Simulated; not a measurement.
Input (CCSD(T)/aug-cc-pV(T+d)Z):
A basis named .json is the Basis Set Exchange file of that set.

Input:
```yaml
crystal:
  periodic: [false, false, false]
  atoms:
    - {symbol: Si, position_ang: [-0.00084749, -0.02387759, -0.79962295]}
    - {symbol: C, position_ang: [0.63117427, 0.02625407, 0.93227340]}
    - {symbol: C, position_ang: [-0.62919679, 0.02946031, 0.93351348]}
basis:
  gaussian:
    orbitals: aug-cc-pV_T+d_Z.json
magnetization: {spin_polarized: true, initial_magnetization: 2}
correlation: {method: ccsd_t, electrons: outside_noble_gas}
```

Output:

```
Functional definition: HF
integrals: 0.55 GiB planned
890 factors; integrals over basis functions are off by at most 7.2e-4 eV
mean field: 0.47 GiB planned
mean field evaluation 1: about -9912.8514 eV, gradient 2.6e1 eV
mean field evaluation 2: about -9913.1202 eV, gradient 2.6e1 eV
mean field evaluation 4: about -9917.2232 eV, gradient 2.7e0 eV
mean field evaluation 8: about -9917.4992 eV, gradient 1.1e0 eV
mean field evaluation 16: about -9918.1664 eV, gradient 8.2e-3 eV
mean field evaluation 32: about -9917.0161 eV, gradient 1.2e0 eV
mean field evaluation 64: about -9917.4168 eV, gradient 1.8e0 eV
mean field evaluation 96: about -9917.3070 eV, gradient 5.0e-2 eV
mean field evaluation 128: about -9918.1126 eV, gradient 9.5e-1 eV
mean field evaluation 160: about -9918.1446 eV, gradient 1.1e0 eV
mean field evaluation 192: about -9916.9702 eV, gradient 4.8e-2 eV
mean field evaluation 224: about -9916.4009 eV, gradient 9.2e-7 eV
mean field evaluation 256: about -9917.3038 eV, gradient 6.3e-2 eV
mean field evaluation 288: about -9917.3065 eV, gradient 4.8e-2 eV
mean field evaluation 320: about -9917.3073 eV, gradient 8.0e-2 eV
mean field evaluation 352: about -9916.9703 eV, gradient 6.5e-3 eV
mean field evaluation 384: about -9916.5854 eV, gradient 1.9e-1 eV
mean field evaluation 416: about -9916.5817 eV, gradient 8.6e-2 eV
mean field evaluation 448: about -9916.3973 eV, gradient 2.8e-1 eV
mean field evaluation 480: about -9913.6215 eV, gradient 1.4e0 eV
mean field evaluation 512: about -9916.8473 eV, gradient 9.6e-1 eV
mean field evaluation 544: about -9918.1664 eV, gradient 2.4e-3 eV
mean field evaluation 576: about -9916.5707 eV, gradient 2.3e-1 eV
mean field evaluation 608: about -9916.5870 eV, gradient 2.0e-1 eV
mean field evaluation 640: about -9915.9764 eV, gradient 7.8e0 eV
mean field evaluation 672: about -9914.3361 eV, gradient 1.1e-3 eV
mean field evaluation 704: about -9913.7356 eV, gradient 3.1e-3 eV
mean field evaluation 736: about -9914.1506 eV, gradient 7.7e-1 eV
mean field evaluation 768: about -9913.8363 eV, gradient 1.2e1 eV
mean field evaluation 800: about -9913.6503 eV, gradient 1.7e-1 eV
mean field evaluation 832: about -9911.8286 eV, gradient 1.7e1 eV
mean field evaluation 864: about -9911.8949 eV, gradient 2.4e0 eV
mean field evaluation 896: about -9912.3576 eV, gradient 5.3e0 eV
mean field evaluation 928: about -9913.0003 eV, gradient 2.4e-1 eV
mean field evaluation 960: about -9913.6573 eV, gradient 1.5e1 eV
mean field evaluation 992: about -9917.3047 eV, gradient 4.8e-2 eV
mean field evaluation 1024: about -9916.1362 eV, gradient 9.9e-1 eV
mean field -9918.16636535 eV, -364.4858911522 hartree, gradient 7.4e-6 eV, S^2 2.037261; 12 other end points of the search recorded, 0 dependent functions left out
determinant -9918.16636535 eV, -364.4858911522 hartree, with singles and doubles -9928.37297500 eV, -364.8609771382 hartree
determinant -9916.97034663 eV, -364.4419382749 hartree, with singles and doubles -9927.32534899 eV, -364.8224775926 hartree
determinant -9916.40093689 eV, -364.4210128527 hartree, with singles and doubles -9926.26735110 eV, -364.7835968871 hartree
determinant -9915.69201343 eV, -364.3949603962 hartree, with singles and doubles -9925.45431681 eV, -364.7537184284 hartree
determinant -9914.81764473 eV, -364.3628279391 hartree, with singles and doubles -9924.85537996 eV, -364.7317079049 hartree
7 core orbitals not correlated
reference -9918.16636535 eV, -364.4858911522 hartree; 7, 5 occupied and 133, 135 virtual orbitals, 890 factors
second order -9.44201936 eV of doubles, -0.00000000 eV of singles
coupled cluster: 1.31 GiB planned
cycle   1  -10.05401289 eV  change   -6.2e-1 eV  update   2.8e-2
cycle   2  -10.09234854 eV  change   -3.8e-2 eV  update   1.4e-2
cycle   3  -10.09281478 eV  change   -4.7e-4 eV  update   1.1e-2
cycle   4  -10.11606508 eV  change   -2.3e-2 eV  update   9.3e-3
cycle   5  -10.13157550 eV  change   -1.6e-2 eV  update   5.5e-3
cycle   6  -10.13650610 eV  change   -4.9e-3 eV  update   2.0e-3
cycle   7  -10.13766680 eV  change   -1.2e-3 eV  update   6.7e-4
cycle   8  -10.13828105 eV  change   -6.1e-4 eV  update   3.2e-4
cycle   9  -10.13798648 eV  change    2.9e-4 eV  update   1.4e-4
cycle  10  -10.13805728 eV  change   -7.1e-5 eV  update   5.8e-5
cycle  11  -10.13804048 eV  change    1.7e-5 eV  update   2.2e-5
cycle  12  -10.13804121 eV  change   -7.2e-7 eV  update   9.3e-6
perturbative correction -0.71522747 eV, -0.0262841247 hartree
Total energy: -9929.01963403 eV, -364.8847414194 hartree
```
